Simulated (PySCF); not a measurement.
Al2(mu-NMe2)2(H)4 (C4H16Al2N2), SMILES C[N](C)[AlH2].C[N](C)[AlH2] (of the two monomers; the molecule is their bridged dimer), neutral, multiplicity 1.

Geometry: ωB97X-D3(BJ)/def2-SVP. The isomer is the one that the SMILES or the coordinates give; other isomers of the formula were not compared.

Calculation: HF/def2-SVP (PySCF).

Symmetry labels are those of the subgroup C2v that the program uses (full group C2v).

Computed valence orbital energies around the gap with their symmetry:
| orbital | symmetry | energy (eV) |
|---|---|---|
| HOMO−7 | B2 | -14.29 |
| HOMO−6 | B1 | -13.90 |
| HOMO−5 | A1 | -12.85 |
| HOMO−4 | B2 | -12.67 |
| HOMO−3 | A2 | -11.41 |
| HOMO−2 | B1 | -11.03 |
| HOMO−1 | A1 | -11.02 |
| HOMO | B1 | -10.79 |
| LUMO | B2 | 3.18 |
| LUMO+1 | A1 | 3.90 |
| LUMO+2 | A2 | 4.48 |
| LUMO+3 | A1 | 4.53 |
